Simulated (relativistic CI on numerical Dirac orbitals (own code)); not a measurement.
**Sensitivity of the levels of Sg to α and to the nuclear radius**

These numbers are calculated, not measured: Dirac-Coulomb-Breit CI, separate exchange-only KLI orbitals for each configuration, valence Slater integrals scaled by 0.85, P86 correlation energy added to each configuration, derivatives by finite differences, QED left out (own radial code, finite nucleus).

Configurations in the expansion (outside the closed core [Rn] 5f14): 6d4 7s2, 6d3 7s2 7p, 6d5 7s, 6d4 7s 7p, 6d6, 6d3 7s2 8s, 6d3 7s2 7d. Double excitations out of closed p, d and f shells are left out; levels of such configurations are missing from the list, as are those of other unlisted configurations, and high levels can miss mixing partners.

With x = (α/α₀)² − 1 an excitation energy changes as ω = ω₀ + qx; K = 2q/ω₀ is the relative enhancement. Terms are leading LS components, so labels can repeat. The field-shift factor is F = δν/δ⟨r²⟩ for the transition from the lowest level.

Lowest level 6d4 7s2 5D_0.

```tsv
Level	ω₀ (cm⁻¹)	q (cm⁻¹)	F (GHz/fm²)
6d4 7s2 5D_1	3102.6	1449	17.7
6d4 7s2 5D_2	5576.2	2671	25.1
6d4 7s2 5D_3	7480.4	3304	26.9
6d4 7s2 5D_4	8879.7	2312	27.2
6d3 7s2 7p 5G°_2	8908.1	-52600	130
6d4 7s2 5D_0	10976.0	2656	27.7
6d3 7s2 7p 3D°_1	11355.8	-36610	54.8
6d5 7s 7S_3	12734.2	57100	-273
6d3 7s2 7p 3D°_2	13512.5	-40600	84.2
6d4 7s2 3H_4	13761.4	1288	34.8
6d4 7s 7p 7F°_0	13807.3	-4973	-114
6d3 7s2 7p 5G°_3	14069.4	-48160	133
6d4 7s 7p 5P°_1	14519.5	-16960	-48.2
6d4 7s2 3G_3	15007.3	2822	23
6d4 7s2 3F_2	15555.3	2816	22.4
6d4 7s2 3P_1	16020.8	3080	32.6
6d4 7s 7p 7F°_1	17326.1	4353	-138
6d3 7s2 7p 5G°_4	17410.6	-43950	117
6d4 7s 7p 7F°_0	17433.3	-23270	-5.17
6d4 7s2 3H_5	17577.6	811.6	44.7
6d4 7s2 3F_2	17884.7	5360	21.4
6d4 7s2 3D_3	17937.1	8063	4.9
6d3 7s2 7p 5D°_1	18325.7	-29810	43.8
```

For a near-neutral ion this model can misplace configurations by up to about 10,000 cm⁻¹ (more where the count of f electrons changes) and terms by 10 to 25 % of their spread. Rates follow the energies as ν³ (E1, M1) or ν⁵ (E2), so they and the lifetimes can be off by large factors. The fine structure of a lone outer electron comes out too small, for d and f at times inverted, and misplaced configurations move strength between like terms.

(1) Which transition from the lowest level has the largest |K|?

Results:

(1) 6d3 7s2 7p 5G°_2 at 8908.1 cm⁻¹, K = -11.8.
